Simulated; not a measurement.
Consider the silylene formation by 1,1-elimination: `C[SiH2]CF` → `CF` + `C[SiH]`.

Program: an electronic-structure code. Geometries: PBE0-D4/def2-TZVP. ΔE: electronic, gas phase. CCSD(T)/CBS adds triple-zeta CCSD(T) − MP2 to the extrapolated MP2 energy (def2 sets, frozen cores). This one scheme is used for every species. DFT in def2-TZVPP. HSE06 is defined as in plane-wave codes. Each species was taken in one conformer, which may not be the lowest.

```
             level  ΔE (kJ/mol)  difference from CCSD(T)/CBS
         revPBE-D4        212.9                         -2.0
            B97M-V        212.4                         -2.5
          HSE06-D4        225.1                         10.2
      CAM-B3LYP-D4        220.4                          5.5
            B2PLYP        210.0                         -4.9
               PBE        210.8                         -4.1
           r2SCANh        232.4                         17.5
             BHLYP        211.0                         -3.9
           LC-ωPBE        233.7                         18.8
      MP2/def2-SVP        216.5                          1.6
     HF/def2-TZVPP        197.1                        -17.8
SCS-MP2/def2-TZVPP        214.8                         -0.1
CCSD(T)/def2-TZVPP        209.1                         -5.8
     HF/def2-QZVPP        197.1                        -17.8
SCS-MP2/def2-QZVPP        218.4                          3.5
     MP2/CBS(def2)        230.8                         15.9
       CCSD(T)/CBS        214.9                            0
```

Largest T1 diagnostic among the species: 0.012.

Leaving LDA and LC-ωPBE aside and taking each functional with its dispersion term where it has one, the values, not all of them listed here, spread over 33.4 kJ/mol, from BLYP-D4 to r2SCAN0-D4. LDA lies +33.6 kJ/mol from PBE without D4. At CCSD(T), def2-SVP lies −16.2 kJ/mol from the extrapolated value and def2-TZVPP −5.8 kJ/mol.

CCSD(T)/CBS has its own doubt, a few kJ/mol and more with outer-core shells, so smaller differences from it don't rank the levels.

Wall times of runs on species here (5 to 11 atoms): CCSD(T)/def2-SVP single point (3 runs), 0.25 to 5 s each; revPBE-D4/def2-TZVPP single point (3 runs), 0.55 to 2.7 s each; PBE-D4/def2-TZVPP single point (3 runs), 0.7 to 3.5 s each; B97M-V/def2-TZVPP single point (3 runs), 2.6 to 13 s each; PBE0-D4/def2-TZVP relaxation (3 runs), 4.2 to 26 s each; CCSD(T)/def2-QZVPP single point (2 runs), 16 s to 3.9 min each. They ran on 2 threads of Arm Neoverse V1 (where recorded). Some hosts were shared, and the program was a development build.
